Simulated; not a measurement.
Species: Rn LXVI. Configuration: [Ar] 3d3.

All-electron calculation, Dirac Kohn-Sham, PBEsol, spin-unpolarised, spherical densities, finite nucleus; open shells are shared between the two j in proportion to 2j + 1; Fermi nuclear charge, rms radius 5.6915 fm. Program: a radial shooting solver on a logarithmic mesh with Libxc functionals.

Energy parts (eV):
total: -519286.75
kinetic: 633744.93
electron-nucleus: -1207284.87
Hartree: 60637.22
exchange-correlation: -6384.02

Orbitals (lengths in bohr, moments of r in powers of bohr; r(90%) holds 90 % of the orbital's charge):
orbital  occ.  eigenvalue (eV)       <r^4>      <r^2>  r(90%)  <1/r>  small-component weight
1s1/2       2        -103293.4   2.787e-07  0.0003155  0.0277  109.2                1.09e-01
2s1/2       2        -22730.73  0.00003787   0.004638  0.0978  27.41                2.56e-02
2p1/2       2        -22106.70  0.00002196   0.003232  0.0851  27.34                2.57e-02
2p3/2       4        -19323.59  0.00003712   0.004368  0.0972  21.22                2.24e-02
3s1/2       2        -8696.276    0.001123    0.02749   0.227  10.60                9.63e-03
3p1/2       2        -8445.823   0.0009348    0.02452   0.218  10.52                9.55e-03
3p3/2       4        -7734.630    0.001323    0.02945   0.237  8.872                8.66e-03
3d3/2     1.2        -7378.582   0.0007835    0.02158   0.209  8.738                8.44e-03
3d5/2     1.8        -7221.448   0.0008676    0.02287   0.215  8.385                8.22e-03
4s1/2       0        -4504.309     0.01347    0.09878   0.418  5.402                4.79e-03
4p1/2       0        -4394.991     0.01260    0.09467   0.413  5.351                4.73e-03
4p3/2       0        -4126.020     0.01622     0.1078   0.439  4.730                4.42e-03
4d3/2       0        -3975.376     0.01330    0.09585   0.420  4.648                4.29e-03
4d5/2       0        -3914.315     0.01423    0.09934   0.427  4.511                4.21e-03

The highest occupied level is 3d5/2 at -7221.4 eV. The density falls to 0.001 e/bohr^3 at r = 0.51 bohr. Summed over all electrons, <r^2> = 0.3227 bohr^2, which gives a Langevin (diamagnetic) susceptibility term of -0.256 x 10^-6 cm^3/mol. The electron density at the nucleus is 3.735e+06 e/bohr^3. For comparison, the ionisation energy in NIST's Atomic Spectra Database is 7450 eV (theoretical). In exact Kohn-Sham theory the highest level is minus the ionisation energy, but local and semilocal functionals leave it too shallow, through self-interaction and a potential that decays too fast; potentials with the right tail come closer.

Beside tabulated values, note that spin-unpolarised runs miss the spin-polarisation part of the exchange energy of open shells.

Cost: the calculation behind this took 0.11 s (wall time) on one thread (processor not recorded).
